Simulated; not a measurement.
These are the eigenvalues of the occupied orbitals of an atom or ion with whole-number occupations (hartree). Calculated with a radial shooting solver on a logarithmic mesh with Libxc functionals: scalar-relativistic Kohn-Sham, PBEsol, spin-polarised, spherical densities, finite nucleus; Fermi nuclear charge, rms radius of each element as measured or else 0.836 A^(1/3) + 0.57 fm.

| orbital | eigenvalue |
|---|---|
| 1s up | -4586.956 |
| 1s down | -4586.941 |
| 2s up | -1030.518 |
| 2s down | -1029.777 |
| 2p up | -890.1211 |
| 2p down | -889.4814 |
| 3s up | -395.5689 |
| 3s down | -394.6373 |
| 3p up | -355.5649 |
| 3p down | -354.6594 |
| 3d up | -326.3951 |

Which element is it, and in what charge state? The configuration may be excited. Open shells, if any, are filled with parallel spins first.

Answer. Z = 93, neptunium, charge +72: Np72+ in [Ar] 3d3. The list shows which subshells hold electrons but not how many an open one holds; the 1s level, -4587 hartree, gives Z - s = 95.8 by -(Z - s)^2/2, which with screening and relativity narrows Z to a few neighbours, and the depths of the outer levels then fix element, charge and occupations together.

Run time: the calculation behind this took 0.13 s (wall time) on one thread (processor not recorded).
